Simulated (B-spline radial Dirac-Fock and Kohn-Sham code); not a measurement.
## The Sg atom: differential elastic cross section for positrons at 142 eV

Calculated with a radial atomic solver, using relativistic (Dirac) partial waves in the static field of the Dirac-Fock atom, without polarisation or absorption potentials. Below a few hundred eV the neglected polarisation potential matters, most of all at small angles.

| θ (°) | dσ/dΩ (Å²/sr) |
| --- | --- |
| 0 | 24.8 |
| 1 | 24.6 |
| 2 | 24.2 |
| 3 | 23.4 |
| 5 | 21.1 |
| 7 | 18.1 |
| 10 | 13.4 |
| 15 | 6.92 |
| 20 | 3.35 |
| 25 | 1.75 |
| 30 | 1.06 |
| 40 | 0.532 |
| 50 | 0.318 |
| 60 | 0.210 |
| 70 | 0.149 |
| 80 | 0.113 |
| 90 | 0.0890 |
| 100 | 0.0731 |
| 110 | 0.0621 |
| 120 | 0.0542 |
| 130 | 0.0485 |
| 140 | 0.0444 |
| 150 | 0.0415 |
| 160 | 0.0396 |
| 170 | 0.0385 |
| 180 | 0.0382 |

The total elastic cross section is 6.34 Å², the first transport cross section 1.24 Å² and the second, weighted with (3/2) sin²θ, 2.09 Å². The mean deflection is ⟨1 − cos θ⟩ = 0.195, and 5.7 % of the collisions scatter beyond 90°.
